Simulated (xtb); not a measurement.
C3H7Se, charge -1, singlet, at a GFN2-xTB geometry (a state made from the parent by changing its charge); GFN0-xTB (xtb).

xtb was given this input:
```
$ xtb mol.xyz --gfn 0 --chrg -1 --acc 0.1 --json

# file mol.xyz
11

C     -0.60067683    -1.59992998     1.03991767
C      0.33862796    -0.43063257     0.81747139
C      1.73280627    -0.89550214     0.44438238
Se    -0.38047980     0.76682517    -0.58379443
H     -0.23341993    -2.23811967     1.84917560
H     -0.67734157    -2.19179644     0.12915845
H     -1.59536674    -1.24037462     1.29536292
H      0.38319247     0.18624640     1.72176246
H      2.15529599    -1.51701824     1.23954418
H      1.69574969    -1.47541176    -0.47648536
H      2.38365884    -0.03919325     0.27986375
```

Q: Write the output that xtb gives for this input, abridged.

A: 
```
   ID    Z sym.   atoms
    1    6 C      1-3
    2   34 Se     4
    3    1 H      5-11

           -------------------------------------------------
          |                Calculation Setup                |
           -------------------------------------------------

           -------------------------------------------------
          |                 G F N 0 - x T B                 |
           -------------------------------------------------

          ...................................................
          :                      SETUP                      :
          :.................................................:
          :  # basis functions                  36          :
          :  # atomic orbitals                  35          :
          :  # shells                           23          :
          :  # electrons                        26          :
          :  electronic temp.          300.0000000     K    :
          :  accuracy                    0.1000000          :
          :  -> integral cutoff          0.3500000E+02      :
          :  -> integral neglect         0.1000000E-08      :
          ...................................................

         :::::::::::::::::::::::::::::::::::::::::::::::::::::
         ::                     SUMMARY                     ::
         :::::::::::::::::::::::::::::::::::::::::::::::::::::
         :: total energy             -14.936945892083 Eh    ::
         :: gradient norm              0.024738126158 Eh/a0 ::
         :: HOMO-LUMO gap              4.266465207193 eV    ::
         ::.................................................::
         :: H0 energy                -13.937531726827 Eh    ::
         :: repulsion energy           0.164221864884 Eh    ::
         :: electrostat energy        -1.160469969627 Eh    ::
         :: -> Gsolv                   0.000000000000 Eh    ::
         ::    -> Gsasa                0.000000000000 Eh    ::
         ::    -> Gshift               0.000000000000 Eh    ::
         :: dispersion energy         -0.003166060514 Eh    ::
         :: short-range corr.          0.000000000000 Eh    ::
         :: add. restraining           0.000000000000 Eh    ::
         :: total charge              -1.000000000000 e     ::
         :::::::::::::::::::::::::::::::::::::::::::::::::::::

           -------------------------------------------------
          |                Property Printout                |
[...]
             Fermi-level            0.0000000 Eh            0.0000 eV

     #   Z          covCN         q      C6AA      α(0)
     1   6 C        3.790    -0.378    32.025     8.158
     2   6 C        3.839     0.241    18.898     6.261
     3   6 C        3.790    -0.378    32.025     8.158
     4  34 Se       1.039    -0.635   246.929    27.551
     5   1 H        0.924     0.009     2.903     2.665
     6   1 H        0.925     0.052     2.298     2.370
     7   1 H        0.925     0.038     2.473     2.459
     8   1 H        0.924    -0.049     4.060     3.151
     9   1 H        0.924     0.009     2.903     2.665
    10   1 H        0.925     0.052     2.298     2.370
    11   1 H        0.925     0.038     2.473     2.459

 Mol. C6AA /au·bohr⁶  :       1835.429954
 Mol. C8AA /au·bohr⁸  :      65655.412162
 Mol. α(0) /au        :         68.266272

Wiberg/Mayer (AO) data.
largest (>0.10) Wiberg bond orders for each atom

 ---------------------------------------------------------------------------
     #   Z sym  total        # sym  WBO       # sym  WBO       # sym  WBO
 ---------------------------------------------------------------------------
     1   6 C    3.981 --     2 C    1.015     7 H    0.980     6 H    0.979
                             5 H    0.976
     2   6 C    3.980 --     1 C    1.015     3 C    1.015     4 Se   1.005
                             8 H    0.968
     3   6 C    3.981 --     2 C    1.015    11 H    0.980    10 H    0.979
                             9 H    0.976
     4  34 Se   1.109 --     2 C    1.005
     5   1 H    0.980 --     1 C    0.976
     6   1 H    0.981 --     1 C    0.979
     7   1 H    0.983 --     1 C    0.980
     8   1 H    0.987 --     2 C    0.968
     9   1 H    0.980 --     3 C    0.976
    10   1 H    0.981 --     3 C    0.979
    11   1 H    0.983 --     3 C    0.980
 ---------------------------------------------------------------------------

Topologies differ in total number of bonds
Writing topology from bond orders to xtbtopo.mol

 dipole moment from electron density (au)
     X       Y       Z
   0.9341  -1.8293   1.4961  total (Debye):    6.459

           -------------------------------------------------
          | TOTAL ENERGY              -14.936945892083 Eh   |
          | GRADIENT NORM               0.024738126158 Eh/α |
          | HOMO-LUMO GAP               4.266465207193 eV   |
           -------------------------------------------------

normal termination of xtb
```
